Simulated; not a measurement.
C$_{4}$H$_{6}$F$_{2}$O (`F[C@@H]1CCO[C@H]1F`), relaxed with RKS PBE-D4/def2-SVP from a rough embedded geometry. The force threshold is 0.03 eV/Å; the program also tests the step.

The species carries charge 0 and has multiplicity 1.

Start:

```xyz
13

F     1.617    0.155   -1.203
C     0.859    0.589   -0.099
C     0.472   -0.601    0.792
C    -0.721   -1.090   -0.029
O    -1.389   -0.061   -0.618
C    -0.501    1.081   -0.582
F    -1.017    1.980    0.289
H     1.412    1.394    0.407
H     0.159   -0.178    1.778
H     1.295   -1.283    0.926
H    -1.365   -1.699    0.664
H    -0.346   -1.792   -0.789
H    -0.475    1.506   -1.538
```

| step | energy (eV) | largest force (eV/Å) | largest move (Å) |
| --- | --- | --- | --- |
| 1 | -11704.5872 | 3.676 | 0.000 |
| 2 | -11704.8817 | 1.488 | 0.069 |
| 3 | -11704.9566 | 0.448 | 0.038 |
| 4 (rejected) | -11704.9037 | 1.001 | 0.151 |
| 5 | -11704.9780 | 0.075 | 0.074 |
| 6 | -11704.9817 | 0.145 | 0.100 |
| 7 | -11704.9848 | 0.037 | 0.013 |
| 8 | -11704.9850 | 0.018 | 0.015 |

End:

```xyz
13

F     1.599    0.164   -1.216
C     0.873    0.610   -0.115
C     0.484   -0.564    0.775
C    -0.700   -1.166    0.005
O    -1.249   -0.082   -0.781
C    -0.509    1.068   -0.596
F    -1.062    1.867    0.413
H     1.446    1.414    0.392
H     0.163   -0.169    1.759
H     1.327   -1.266    0.925
H    -1.491   -1.573    0.667
H    -0.378   -1.967   -0.694
H    -0.503    1.663   -1.534
```

It took 5.5 s on 4 threads of an AMD EPYC 9R45 on a shared host, with 0.19 GiB of host memory at the peak.
